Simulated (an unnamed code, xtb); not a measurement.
GFN2-xTB against B3LYP (VWN5)-D3(BJ) for [BeF3]−, multiplicity 1. Each level is taken at its own relaxed geometries (xtb for GFN2-xTB; the unnamed code for the rest; where no basis is named, def2-TZVPD; correlated levels with the program's default frozen cores; DFT functionals carry a dispersion term only where D3 is named).

The structure compared is the lowest at B3LYP (VWN5)-D3(BJ) among those that both levels reach and that pass the checks made (modes over 15 cm⁻¹, clear bonding, no singlet with degenerate open orbitals and, where defined, T1 under 0.022 for singlets or 0.03 for open shells and <S²> within 0.1 of the pure value). Its geometry at B3LYP (VWN5)-D3(BJ):

```xyz
4

Be     0.0000     0.0000     0.0000
F      1.4794     0.0000     0.0000
F     -0.7397     1.2812     0.0000
F     -0.7397    -1.2812     0.0000
```
Charge -1, spin multiplicity 1.

```csv
quantity,GFN2-xTB,B3LYP (VWN5)-D3(BJ),MP2,GFN2-xTB − B3LYP (VWN5)-D3(BJ)
mean F–Be bond (Å),1.468,1.479,1.485,-0.011
highest mode (cm⁻¹),968,1046,1042,-78
harmonic zero-point energy (kcal/mol),4.85,5.50,5.49,-0.65
```

The ab initio and DFT runs are restricted. MP2 started from a stationary point reached with B3LYP (VWN5)-D3(BJ)/def2-TZVPD. Only some starts were tried; other isomers or loose complexes may lie lower. Modes are matched by rank, not by symmetry. 

B3LYP (VWN5)-D3(BJ) is itself an approximate functional, so these are differences between two approximations. Differences are taken before rounding.
MP2: Frozen core orbitals: 3, fewer than the noble-gas cores hold.
Bonds are judged by distance (1.2 times the sum of covalent radii, 1.32 for bridging hydrogen, 1.5 where pieces are held stiffly; atoms across a flat four-ring of two O, N, S or halogen bridges, and doubly bridged s-block atoms, are not joined).
